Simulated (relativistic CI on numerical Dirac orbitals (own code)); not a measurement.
## Line list: Electric-dipole lines, Th81+

Computed by Dirac-Coulomb-Breit CI, separate exchange-only KLI orbitals for each configuration, model QED (radiative potential, 1s self-energy scaled to tabulated hydrogen-like ionisation energies), unscaled Slater integrals (own radial code, finite nucleus).

Configurations in the expansion (outside the closed core 1s2): 2s²2p⁵, 2s2p⁶, 2s²2p⁴3s, 2s²2p⁴3p, 2p⁶3s, 2s²2p⁴3d, 2p⁶3p, 2p⁶3d, 2s2p⁵3s, 2s2p⁵3p, 2s2p⁵3d, 2s²2p⁴4s, 2s²2p⁴4p, 2s²2p⁴4d, 2s²2p⁴4f, 2s²2p³3s², 2s²2p³3s3p, 2s²2p⁴5s, 2s²2p³3s3d, 2s²2p⁴5p, 2s²2p³3p², 2s²2p⁴5d, 2s²2p⁴5f, 2s²2p⁴5g, 2s2p⁵4s, 2s²2p³3p3d, 2s2p⁵4p, 2s2p⁵4d, 2s2p⁴3s², 2s2p⁵4f, 2s²2p³3d², 2s2p⁴3s3p, 2s2p⁴3s3d, 2s2p⁴3p², 2s2p⁴3p3d, 2s2p⁵5s. Levels of other configurations are missing.

```csv
λ vac (Å),Lower,Upper,A (s⁻¹),log gf,S velocity/length
0.7098,2s²2p⁵ ²P°3/2 [1],2s²2p⁴3d ²D3/2 [55],4.19e+15,0.10,1.00
0.7101,2s²2p⁵ ²P°3/2 [1],2s²2p⁴3d ²F5/2 [54],3.16e+15,0.16,1.00
0.8729,2s²2p⁵ ²P°3/2 [1],2s²2p⁴3d ²D5/2 [25],2.26e+15,0.19,1.00
0.8732,2s²2p⁵ ²P°1/2 [2],2s²2p⁴3d ²P1/2 [63],6.71e+15,0.19,1.00
0.8736,2s²2p⁵ ²P°1/2 [2],2s²2p⁴3d ²D3/2 [62],6.44e+15,0.47,1.00
0.8743,2s2p⁶ ²S1/2 [3],2s2p⁵3d ²P°3/2 [91],4.75e+15,0.34,0.99
0.8760,2s²2p⁵ ²P°3/2 [1],2s²2p⁴3d ²P3/2 [24],4.52e+15,0.32,1.00
0.8761,2s²2p⁵ ²P°3/2 [1],2s²2p⁴3d ²D5/2 [23],3.90e+15,0.43,1.00
0.8792,2s2p⁶ ²S1/2 [3],2s2p⁵3d ²P°1/2 [88],6.45e+15,0.17,0.99
2.5092,2s²2p⁴3p ⁴D°7/2 [10],2s²2p⁴4d ⁴F9/2 [102],3.15e+14,0.47,1.00
2.5873,2s²2p⁴3d ²D3/2 [19],2s²2p⁴4f ²F°5/2 [118],6.12e+14,0.57,0.99
2.5878,2s²2p⁴3d ²F7/2 [15],2s²2p⁴4f ²G°9/2 [107],6.17e+14,0.79,1.00
2.5879,2s²2p⁴3d ⁴D5/2 [17],2s²2p⁴4f ²G°7/2 [108],4.71e+14,0.58,1.00
2.6833,2s²2p⁴3d ²G9/2 [59],2s²2p⁴4f ²H°11/2 [240],6.33e+14,0.91,1.00
2.6855,2s²2p⁴3d ²F7/2 [21],2s²2p⁴4f ²G°9/2 [113],5.59e+14,0.78,1.00
2.6860,2s²2p⁴3d ⁴F9/2 [20],2s²2p⁴4f ⁴G°11/2 [112],6.33e+14,0.91,1.00
2.6944,2s²2p⁴3d ²D5/2 [25],2s²2p⁴4f ²F°7/2 [119],6.31e+14,0.74,0.99
2.7130,2s²2p⁴3d ²D5/2 [23],2s²2p⁴4f ²F°7/2 [114],4.76e+14,0.62,0.99
5.9547,2s²2p⁴4f ⁴G°11/2 [112],2s²2p⁴5g ⁴H13/2 [164],1.93e+14,1.16,1.00
10.431,2s²2p⁴3s ⁴P5/2 [4],2s²2p⁴3p ⁴D°7/2 [10],1.14e+13,0.17,1.02
```

Terms are leading LS components. Brackets give the number of a level in order of energy, since labels repeat. The list gives strong lines, with weight on those to low levels, among the lowest 347 of 1520 levels, so that lines to higher ones, which can be the strongest, are missing. Levels whose partners in the same complex of configurations lie outside the list can be far off, and so can their lines. Rates are taken at the computed energies, electric ones in the length gauge. A velocity-to-length ratio far from 1 marks an uncertain rate.

At this charge energies of transitions that change n are usually good to better than 1 %, and those within a shell (Δn = 0) to a few per cent.

LS names give the leading component of a level, which can be under half, so a name can repeat, a term be missing and a line seem to break the LS rules.

The calculation behind this took 2.5 s of wall time on one thread (processor not recorded).
